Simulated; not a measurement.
`C[S][Sn]([F])([F])[F]` + `C[S][Zn][NH2]` → `[NH2][Sn]([F])([F])[F]` + `C[S][Zn][S]C`  (redistribution)

Isolated molecules relaxed with PBE0-D4/def2-TZVP; ΔE leaves out vibrations. CBS: MP2 limit from def2 TZ/QZ plus the TZ coupled-cluster correction, frozen cores. Functionals use def2-TZVPP. B3LYP here is the variant with VWN-RPA as its local correlation; programs differ in this. def2 core potentials past Kr. For Sn outer-core shells are correlated without core-valence functions, which leaves a few kJ/mol of doubt a bond. Scalar relativity is left out up to krypton. One conformer a species, not always the lowest.

`C[S][Sn]([F])([F])[F]`:

```xyz
9

C     1.314    1.003   -0.158
S     1.162   -0.621    0.661
Sn   -1.104   -1.012    0.224
F    -2.260    0.302    0.953
F    -1.725   -2.676    0.871
F    -1.529   -0.962   -1.624
H     1.095    0.935   -1.221
H     0.687    1.751    0.323
H     2.360    1.282   -0.029
```

`C[S][Zn][NH2]`:

Cartesian coordinates in Å:
```
C 0.153 0.050 2.057
S -1.306 0.395 1.018
Zn -0.541 0.102 -0.974
N 0.203 -0.170 -2.607
H -0.167 0.182 3.091
H 0.966 0.746 1.856
H 0.505 -0.973 1.933
H 0.305 0.625 -3.222
H -0.119 -0.956 -3.152
```

`[NH2][Sn]([F])([F])[F]`:

Cartesian coordinates in Å:
```
N -0.466 -0.403 1.190
Sn 0.081 0.139 -0.636
F -1.119 1.422 -1.329
F 1.799 0.915 -0.848
F 0.081 -1.352 -1.796
H 0.147 -1.103 1.590
H -0.522 0.382 1.829
```

`C[S][Zn][S]C`:

Cartesian coordinates in Å:
```
C 0.401 -0.320 -2.822
S 0.094 1.289 -2.019
Zn 0.542 0.866 0.052
S 1.007 0.469 2.125
C -0.615 -0.022 2.802
H 1.438 -0.634 -2.712
H -0.263 -1.094 -2.443
H 0.194 -0.177 -3.883
H -0.453 -0.238 3.858
H -1.345 0.781 2.722
H -0.998 -0.921 2.321
```

(1) Is it downhill or uphill in electronic energy at CCSD(T)/CBS, and by how much? (An estimate is asked.)

(2) What do these levels give: B3LYP-D4, B3LYP, r2SCAN0, CCSD(T)/def2-SVP, CCSD/def2-TZVPP, CCSD(T)/def2-TZVPP? (Best estimate.)

Largest T1 diagnostic among the species: 0.014.

## Answers

(1) The calculation gave: Downhill: ΔE = -12.2 kJ/mol.

(2) The calculation gave: B3LYP-D4 -7.3, B3LYP -9.6, r2SCAN0 -12.8, CCSD(T)/def2-SVP -16.7, CCSD/def2-TZVPP -13.2, CCSD(T)/def2-TZVPP -11.7 kJ/mol.

At CCSD(T), def2-SVP lies −4.5 kJ/mol from the extrapolated value and def2-TZVPP +0.5 kJ/mol. In def2-TZVPP, CCSD(T) changes the Hartree–Fock value by +14.1 kJ/mol (the triples alone add +1.5 kJ/mol) and MP2 changes it by +17.0 kJ/mol.

Wall-clock times of runs on species here (7 to 11 atoms): PBE0-D4/def2-TZVPP single point (4 runs), 2.1 to 8.5 s each on 2 to 4 threads, plus one NVIDIA H100 GPU for one of the runs; CCSD(T)/def2-SVP single point (2 runs), 5.5 to 12 s each on 4 threads; PBE0-D4/def2-TZVP relaxation (4 runs), 24 to 57 s each on 2 to 4 threads, plus one NVIDIA H100 GPU for one of the runs; CCSD(T)/def2-TZVPP single point (2 runs), 2.4 to 4.9 min each on 4 threads. They ran on various AMD EPYC, Arm Neoverse and Intel Xeon processors. The hosts and some GPUs were shared, and the program was a development build.
